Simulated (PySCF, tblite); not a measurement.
Isomers of [C8H14OP]+ (charge +1), one GFN2-xTB conformer each. Single-point energies are computed at PBE0/pcSseg-1 (PySCF, gas phase, no added dispersion term), electronic only.

Question: Rank them by PBE0/pcSseg-1 energy, lowest first (kcal/mol).
A. `[CH3:1][CH2:2][CH2:3][CH2:4][PH2+:5][c:6]1[cH:7][cH:8][cH:9][o:10]1` (charge +1) with C1–C2–C3–C4 -175°, C2–C3–C4–P5 -55°, C3–C4–P5–C6 -164°, C4–P5–C6–C7 -142°
B. `[CH3:1]/[CH:2]=[CH:3]\[P@@H+:4]1[CH2:5][CH:6]=[C:7]([O:8][CH3:9])[CH2:10]1` (charge +1) with C2–C3–P4–C5 -73°, C6–C7–O8–C9 2°, C3–P4–C5–C6 -98°, P4–C5–C6–C7 -13°, C6–C7–C10–P4 13°, C3–P4–C10–C7 102°
C. `[O:1]=[C:2]1[CH2:3][CH2:4][PH+:5]([CH:6]2[CH2:7][CH2:8]2)[CH2:9][CH2:10]1` (charge +1) with C4–P5–C6–C7 -86°, O1–C2–C3–C4 109°, C2–C3–C4–P5 57°, C3–C4–P5–C6 -173°, P5–C6–C7–C8 -107°
D. `[CH:1]#[C:2][CH2:3][P+:4]1([CH3:5])[CH2:6][CH2:7][O:8][CH2:9][CH2:10]1` (charge +1) with C2–C3–P4–C5 62°, C3–P4–C6–C7 -163°, P4–C6–C7–O8 -8°, C6–C7–O8–C9 79°, C7–O8–C9–C10 -73°
E. `[CH3:1][CH2:2][P@+:3]1([CH3:4])[CH:5]=[CH:6][C:7]([O:8][CH3:9])=[CH:10]1` (charge +1) with C1–C2–P3–C4 -64°, C6–C7–O8–C9 180°
F. `[CH2:1]=[CH:2][CH2:3][PH+:4]1[CH2:5][CH2:6][C:7](=[O:8])[CH2:9][CH2:10]1` (charge +1) with C1–C2–C3–P4 -114°, C2–C3–P4–C5 62°, C3–P4–C5–C6 174°, P4–C5–C6–C7 -57°, C5–C6–C7–O8 -110°, C6–C7–C9–C10 -69°
G. `[CH3:1]/[CH:2]=[CH:3]\[PH+:4]1[CH2:5][CH2:6][C:7](=[O:8])[CH2:9][CH2:10]1` (charge +1) with C2–C3–P4–C5 -75°, C3–P4–C5–C6 -170°, P4–C5–C6–C7 58°, C5–C6–C7–O8 111°, C6–C7–C9–C10 67°
H. `[CH:1]#[C:2][CH2:3][P@H+:4]([CH:5]=[CH2:6])[CH2:7][CH2:8][CH2:9][OH:10]` (charge +1) with C2–C3–P4–C5 -57°, C3–P4–C5–C6 116°, C3–P4–C7–C8 -45°, P4–C7–C8–C9 -59°, C7–C8–C9–O10 47°

Answer: E (0.0), G (0.5), F (3.2), C (3.5), A (12.4), B (16.6), D (30.7), H (53.1).

As drawn, the highest has an O–H bond, which the lowest lacks. Neighbours under 5.0 kcal/mol apart (CC[P@+]1(C)C=CC(OC)=C1 and C/C=C\[PH+]1CCC(=O)CC1; C/C=C\[PH+]1CCC(=O)CC1 and C=CC[PH+]1CCC(=O)CC1; C=CC[PH+]1CCC(=O)CC1 and O=C1CC[PH+](C2CC2)CC1; CCCC[PH2+]c1ccco1 and C/C=C\[P@@H+]1CC=C(OC)C1) can change places with a better method, another conformer or zero-point energy. GFN2-xTB itself gives, in the same order: 4.6, 7.8, 13.8, 7.5, 0.0, 13.4, 23.6, 48.3. GFN2-xTB puts CCCC[PH2+]c1ccco1 lowest instead; measured from each level's own lowest isomer, the values differ by up to 12.4 kcal/mol (CCCC[PH2+]c1ccco1: 0.0 against 12.4).

Question: Which frontier levels and rotational constants go with these structures?

Answer: 
```
                  SMILES  HOMO (eV, PBE0/pcSseg-1)  LUMO (eV)       A, B, C (MHz)
  CC[P@+]1(C)C=CC(OC)=C1                    -11.12      -6.10  1890, 723.0, 639.1
  C/C=C\[PH+]1CCC(=O)CC1                    -11.05      -5.47  2698, 622.9, 554.0
    C=CC[PH+]1CCC(=O)CC1                    -11.13      -4.68  2523, 626.6, 549.8
   O=C1CC[PH+](C2CC2)CC1                    -11.10      -4.66  2875, 640.4, 568.8
       CCCC[PH2+]c1ccco1                    -11.26      -5.17  4346, 440.0, 411.3
C/C=C\[P@@H+]1CC=C(OC)C1                    -10.52      -5.34  2961, 554.9, 530.9
      C#CC[P+]1(C)CCOCC1                    -11.90      -3.60  2214, 791.3, 731.5
     C#CC[P@H+](C=C)CCCO                    -11.57      -4.68  1643, 793.6, 625.4
```

Question: What happens when harmonic zero-point energies from GFN2-xTB frequencies are added?

Answer: 
```csv
SMILES,ZPE (kcal/mol),electronic (kcal/mol),with ZPE (kcal/mol)
CC[P@+]1(C)C=CC(OC)=C1,123.9,0.0,0.0
C/C=C\[PH+]1CCC(=O)CC1,124.1,0.5,0.8
C=CC[PH+]1CCC(=O)CC1,123.8,3.2,3.1
O=C1CC[PH+](C2CC2)CC1,125.1,3.5,4.8
CCCC[PH2+]c1ccco1,124.2,12.4,12.7
C/C=C\[P@@H+]1CC=C(OC)C1,123.1,16.6,15.8
C#CC[P+]1(C)CCOCC1,123.5,30.7,30.3
C#CC[P@H+](C=C)CCCO,121.8,53.1,51.1
```

The zero-point energies span 3.3 kcal/mol. The order is unchanged.

Wall time of the runs with 24 atoms in the input, where recorded: PBE0/pcSseg-1 NMR shielding in PySCF (8 runs), 50 s to 4.2 min each. They ran on one thread of Arm Neoverse V1 (where recorded). Some hosts were shared with other jobs, which can slow a run.
